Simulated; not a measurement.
Input (CCSD(T)/aug-cc-pV(D+d)Z):
A basis named .json is the Basis Set Exchange file of that set.

Input:
```yaml
crystal:
  periodic: [false, false, false]
  atoms:
    - {symbol: Al, position_ang: [-0.00000000, -0.00000000, -1.15422869]}
    - {symbol: Cl, position_ang: [0.00000000, 0.00000000, 0.88264547]}
basis:
  gaussian:
    orbitals: aug-cc-pV_D+d_Z.json
total_charge: 1
magnetization: {spin_polarized: true, initial_magnetization: 1}
correlation: {method: ccsd_t, electrons: outside_noble_gas}
output: {forces: true}
```

Output:

```
Functional definition: HF
integrals: 0.06 GiB planned
642 factors; integrals over basis functions are off by at most 9.4e-4 eV
mean field: 0.17 GiB planned
mean field evaluation 1: about -19076.9260 eV, gradient 2.1e1 eV
mean field evaluation 2: about -19076.9282 eV, gradient 2.1e1 eV
mean field evaluation 4: about -19080.2243 eV, gradient 1.9e0 eV
mean field evaluation 8: about -19080.3071 eV, gradient 4.1e-3 eV
mean field evaluation 16: about -19080.3034 eV, gradient 2.7e-1 eV
mean field evaluation 32: about -19077.2465 eV, gradient 4.5e-1 eV
mean field evaluation 64: about -19077.2499 eV, gradient 4.5e-2 eV
mean field evaluation 96: about -19074.8920 eV, gradient 3.5e0 eV
mean field evaluation 128: about -19076.4273 eV, gradient 6.0e0 eV
mean field evaluation 160: about -19077.2474 eV, gradient 3.7e-1 eV
mean field evaluation 192: about -19074.3886 eV, gradient 1.9e0 eV
mean field -19080.30706778 eV, -701.1883516441 hartree, gradient 4.1e-6 eV, S^2 0.754775; 3 other end points of the search recorded, 0 dependent functions left out
determinant -19080.30706778 eV, -701.1883516441 hartree, with singles and doubles -19085.36332308 eV, -701.3741655992 hartree
determinant -19077.24991770 eV, -701.0760034511 hartree, with singles and doubles -19082.41093710 eV, -701.2656674157 hartree
10 core orbitals not correlated
reference -19080.30706778 eV, -701.1883516441 hartree; 5, 4 occupied and 49, 50 virtual orbitals, 642 factors
densities: 0.24 GiB planned
second order -4.63426256 eV of doubles, -0.00000000 eV of singles
coupled cluster: 0.18 GiB planned
cycle   1  -5.05904542 eV  change   -1.4e-1 eV  update   2.0e-2
cycle   2  -5.07370429 eV  change   -1.5e-2 eV  update   6.2e-3
cycle   3  -5.07613216 eV  change   -2.4e-3 eV  update   3.3e-3
cycle   4  -5.07751646 eV  change   -1.4e-3 eV  update   1.3e-3
cycle   5  -5.07778814 eV  change   -2.7e-4 eV  update   5.6e-4
cycle   6  -5.07803967 eV  change   -2.5e-4 eV  update   2.1e-4
cycle   7  -5.07805021 eV  change   -1.1e-5 eV  update   7.5e-5
cycle   8  -5.07803974 eV  change    1.0e-5 eV  update   2.7e-5
cycle   9  -5.07803614 eV  change    3.6e-6 eV  update   9.4e-6
cycle  10  -5.07803583 eV  change    3.2e-7 eV  update   3.2e-6
cycle  11  -5.07803618 eV  change   -3.5e-7 eV  update   1.3e-6
perturbative correction -0.17463722 eV, -0.0064177995 hartree
the calculation of the forces begins
Total energy: -19085.55974118 eV, -701.3813838313 hartree
Atom 0 at    -0.000000    -0.000000    -1.154229 Å, force     0.000000    -0.000000    -0.400155 eV/Å
Atom 1 at     0.000000     0.000000     0.882645 Å, force     0.000000     0.000000     0.400155 eV/Å
Dipole moment:    -0.000000    -0.000000    -1.175735 e Å
```
